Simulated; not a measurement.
AlMe2(SiH3) (C2H9AlSi). The state is a triplet with charge 0. Geometry PBE0-D4/def2-SVP, that of the neutral singlet; atoms count from 1.

```
atom    x (Å)    y (Å)    z (Å)
 Al1  -0.1441   0.0241  -0.1320
  C2   0.3815  -0.1046  -2.0158
  H3  -0.4777  -0.1001  -2.7061
  H4   0.9755  -1.0136  -2.2113
  H5   1.0303   0.7468  -2.2899
  C6  -1.9970   0.4345   0.3574
  H7  -2.6701  -0.3645  -0.0017
  H8  -2.3322   1.3623  -0.1391
  H9  -2.1640   0.5503   1.4394
Si10   1.5616  -0.3250   1.6145
 H11   1.7514   0.9005   2.4630
 H12   2.9115  -0.6821   1.0642
 H13   1.1733  -1.4285   2.5575
```

At PBE0-D4/def2-TZVP a singlet of charge 0 lies 3.73 eV below the triplet at the same geometry.

(1) Estimate the Mulliken populations from the PBE0/def2-TZVP orbitals of the program.

(2) Where does the spin sit?

(3) And the Mayer bond orders between bonded heavy atoms (over 0.3)?

Results:

(1) 
```json
{"atom": "Al1", "charge (e)": "0.21", "spin (α − β)": "0.95"}
{"atom": "C2", "charge (e)": "-0.58", "spin (α − β)": "0.08"}
{"atom": "H3", "charge (e)": "0.15", "spin (α − β)": "0.01"}
{"atom": "H4", "charge (e)": "0.15", "spin (α − β)": "0.00"}
{"atom": "H5", "charge (e)": "0.15", "spin (α − β)": "0.00"}
{"atom": "C6", "charge (e)": "-0.58", "spin (α − β)": "0.08"}
{"atom": "H7", "charge (e)": "0.15", "spin (α − β)": "0.01"}
{"atom": "H8", "charge (e)": "0.15", "spin (α − β)": "0.01"}
{"atom": "H9", "charge (e)": "0.14", "spin (α − β)": "0.00"}
{"atom": "Si10", "charge (e)": "-0.01", "spin (α − β)": "0.70"}
{"atom": "H11", "charge (e)": "0.01", "spin (α − β)": "0.07"}
{"atom": "H12", "charge (e)": "0.02", "spin (α − β)": "0.02"}
{"atom": "H13", "charge (e)": "0.01", "spin (α − β)": "0.07"}
```
Mulliken values and Mayer orders depend strongly on the basis.

(2) Summed by element: Al 0.95, C 0.16, H 0.19, Si 0.70, of 2 unpaired in all. Largest on single atoms: Al1 0.95, Si10 0.70, C6 0.08.

(3) Al1–C2 0.96 (1.96 Å); Al1–C6 0.98 (1.96 Å); Al1–Si10 0.83 (2.47 Å).
